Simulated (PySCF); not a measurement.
# Finite-field polarisability of Sn⁺ (tin, charge +1)

[Kr] 4d10 5s2 5p1, 2P determinant. All numbers are calculated (PySCF 2.14, scalar relativity through the core potential, in aug-cc-pVTZ-PP with ECP28MDF). Frozen: 4s2 4p6 4d10. Energy changes in a uniform field (μhartree):

```json
{"axis": "x", "F (au)": "0.0027", "HF": "-100.115", "MP2": "-98.662", "CCSD": "-97.918", "CCSD(T)": "-97.919"}
{"axis": "x", "F (au)": "0.0054", "HF": "-400.552", "MP2": "-394.747", "CCSD": "-391.765", "CCSD(T)": "-391.772"}
{"axis": "y", "F (au)": "0.0025", "HF": "-99.376", "MP2": "-98.202", "CCSD": "-97.843", "CCSD(T)": "-97.872"}
{"axis": "y", "F (au)": "0.005", "HF": "-397.858", "MP2": "-393.165", "CCSD": "-391.721", "CCSD(T)": "-391.837"}
```

By symmetry the remaining axis equals x.

(1) Derive α along x at CCSD(T) from the two fields.

(2) And the mean polarisability at each level?

Results:

(1) With ΔE = −αF²/2 − γF⁴/24, α = −(16 ΔE(F) − ΔE(2F))/(6F²) = 26.86 bohr³.

(2) The components xx, yy, zz at CCSD(T) are 26.86, 31.31, 26.86, the third axis being equal by symmetry to one of the two computed. Means: HF 28.91, MP2 28.52, CCSD 28.34, CCSD(T) 28.34 bohr³.
